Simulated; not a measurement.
Reactions of C2H6AlFS (`C[S][Al]([CH3])[F]`).

Isolated molecules relaxed with PBE0-D4/def2-TZVP; ΔE leaves out vibrations. CCSD(T)/CBS is the MP2 limit (def2-TZVPP, def2-QZVPP) plus CCSD(T) − MP2 in def2-TZVPP, frozen cores. This one scheme is used for every species, atoms too. Double bonds are as drawn, so ΔE can hold a change between cis and trans. Open shells (•) are unrestricted, without spin–orbit coupling. Spin–orbit coupling would lower the free atoms: a little for F. For Se outer-core shells are correlated without core-valence functions, so the limit isn't a true one: a few kJ/mol of doubt a bond, and 10 to 20 or more in all where bonds break to atoms. Scalar relativity is left out up to krypton. Each species was taken in one conformer, which may not be the lowest.

Problem. Order these by ΔE at CCSD(T)/CBS, lowest first. (Best estimate.)
A. `C[S][Al]([CH3])[F]` → `C[S][AlH][F]` + `[CH2]` (triplet)
B. `C[S][Al]([CH3])[F]` + H₂S → `[CH3][Al]([F])[SH]` + CH₃SH
C. `C[S][Al]([CH3])[F]` + `N/C=C/C=O` → `CN/C=C/C=O` + `[CH3][Al]([F])[SH]`
D. `C[S][Al]([CH3])[F]` → `[CH3][Al][S]C`• + F•
E. `C[S][Al]([CH3])[F]` + H₂ → `C[S][AlH][F]` + CH₄
F. `C[S][Al]([CH3])[F]` + H₂O → `[CH3][Al]([OH])[F]` + CH₃SH
G. `C[S][Al]([CH3])[F]` + acetaldehyde → `C[C](=O)[Al]([CH3])[F]` + CH₃SH
H. `C[S][Al]([CH3])[F]` + `N#CC[SeH]` → `C[Se]CC#N` + `C[S][AlH][F]`

Solution. F (-32.0 kJ/mol), E (-20.4 kJ/mol), B (-8.6 kJ/mol), C (+4.8 kJ/mol), H (+34.7 kJ/mol), G (+135.1 kJ/mol), A (+482.7 kJ/mol), D (+673.2 kJ/mol).

Largest T1 diagnostic: 0.016, for `N/C=C/C=O`.

Wall-clock times of runs on species here (2 to 13 atoms): PBE0-D4/def2-TZVPP single point (17 runs), 0.05 to 5.5 s each; PBE0-D4/def2-TZVP relaxation (17 runs), 0.15 to 74 s each; MP2/def2-QZVPP single point (9 runs), 9 to 45 s each; PBE0-D4/def2-TZVP vibrational analysis (15 runs), 0.15 s to 3.6 min each. They ran on 2 to 4 threads of various AMD EPYC, Arm Neoverse and Intel Xeon processors (where recorded). Some hosts were shared, and the program was a development build.
